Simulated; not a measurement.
Starting geometry of a relaxation: GeFCl3, start shape: square planar, trans Cl/Cl, Cl/F.

```xyz
5

Ge     0.0000    -0.0929     0.0000
Cl     2.2903    -0.0929     0.0000
Cl     0.0000     2.1975     0.0000
Cl    -2.2903    -0.0929     0.0000
F      0.0000    -1.9189     0.0000
```
Charge 0, spin multiplicity 1.

Method: PBE0/def2-TZVP, restricted.

After 6 energy evaluations the energy has fallen by 11.7 kcal/mol and the intended bonds are there, in a shape that is square planar, trans Cl/Cl, Cl/F. The end point (C2v): first-order saddle, 134i cm⁻¹. The lowest imaginary mode moves mainly F5, Cl2, Cl4. The symmetry of the start probably held the run here.
Followed downhill from there, the structure relaxes by a further 49.8 kcal/mol and now the bonds are those of the previous point, in a shape that is tetrahedral (now against before: Cl–Ge 2.11 against 2.15/2.17 Å; sorted bond angles differing by up to 72°). The end point (C3v): minimum.

Final distances Ge1–Cl2 2.107 Å, Ge1–Cl3 2.107 Å, Ge1–Cl4 2.107 Å, Ge1–F5 1.711 Å; angles at Ge1 108, 108, 108, 111, 111, 111°.

Bonds are judged by distance (1.2 times the sum of covalent radii, 1.32 for bridging hydrogen, 1.5 where pieces are held stiffly; atoms across a flat four-ring of two O, N, S or halogen bridges, and doubly bridged s-block atoms, are not joined).
